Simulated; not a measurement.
Species: Og39+. Configuration: [Kr] 4d10 4f14 5s2 5p(1/2: 2, 3/2: 3) 5d10 5f(5/2: 2, 7/2: 0) (not the ground configuration). Method: Dirac Kohn-Sham, BLYP, spin-unpolarised, spherical densities, finite nucleus; Fermi nuclear charge, rms radius 6.14 fm (estimated from 0.836 A^(1/3) + 0.57 fm); computed with a radial shooting solver on a logarithmic mesh with Libxc functionals.

X-ray form factor f0, the Fourier transform of the density (f0(0) = 79):

sin(theta)/lambda (1/angstrom),f0 (electrons)
0.05,78.871
0.1,78.488
0.15,77.856
0.2,76.987
0.25,75.897
0.3,74.603
0.4,71.492
0.5,67.849
0.6,63.880
0.8,55.723
1,48.228
1.25,40.616
1.5,34.895
2,26.865

Cost: the run behind this took 0.12 s of wall time on one thread (processor not recorded).
